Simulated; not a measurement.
Q: Coulomb parameter of the 4f shell of the europium ion Eu3+ in the model configuration [Xe] 4f5 6s1, as a second difference U = [E(n + 0.25) + E(n - 0.25) - 2 E(n)] / (0.25)^2 with all orbitals relaxed. "Bare": the charge of the atom changes with n. "Screened": the 6s shell takes up the change at fixed total charge, which measures U(4f,4f) + U(6s,6s) - 2 U(4f,6s). Method: scalar-relativistic Kohn-Sham, PBE, spin-unpolarised, spherical densities, finite nucleus; Fermi nuclear charge, rms radius 5.1115 fm; computed with a radial shooting solver on a logarithmic mesh with Libxc functionals. Estimate both.

A: U(bare) = 19.922 eV, U(screened by 6s) = 8.558 eV, against the Slater integral F0(4f,4f) = 30.423 eV with frozen orbitals.

Cost: 5 timed runs behind this needed 0.14 s of wall time each, on one thread (processor not recorded).
